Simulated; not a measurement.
Values are calculated unless marked as measured or tabulated.
The beryllium ion Be3+, configuration 1s0.75 2p0.25 (fractional occupations, a model configuration).

Level of theory: Dirac Kohn-Sham, revPBE, spin-unpolarised, spherical densities, point nucleus; open shells are shared between the two j in proportion to 2j + 1 (a radial shooting solver on a logarithmic mesh with Libxc functionals).

Energy parts (eV):
part                    energy
total                 -174.588
kinetic                174.346
electron-nucleus      -351.100
Hartree                 24.105
exchange-correlation   -21.940

Orbitals (lengths in bohr, moments of r in powers of bohr; r(90%) holds 90 % of the orbital's charge):
orbital       occ.  eigenvalue (eV)  r(90%)
1s1/2         0.75        -194.5471   0.672
2s1/2            0         -41.6364    2.48
2p1/2    0.0833333         -39.5298    2.26
2p3/2     0.166667         -39.5213    2.26
3d3/2            0         -16.1145    4.56
3d5/2            0         -16.1139    4.56

The highest occupied level is 2p3/2 at -39.521 eV. The configuration is held as typed, so some empty levels lie below it. Summed over all electrons, <r^2> = 0.7359 bohr^2, which gives a Langevin (diamagnetic) susceptibility term of -0.583 x 10^-6 cm^3/mol. The density falls to 0.001 e/bohr^3 at r = 2.16 bohr.

Run time: the run behind this needed 0.04 s (wall time) on one thread (processor not recorded).
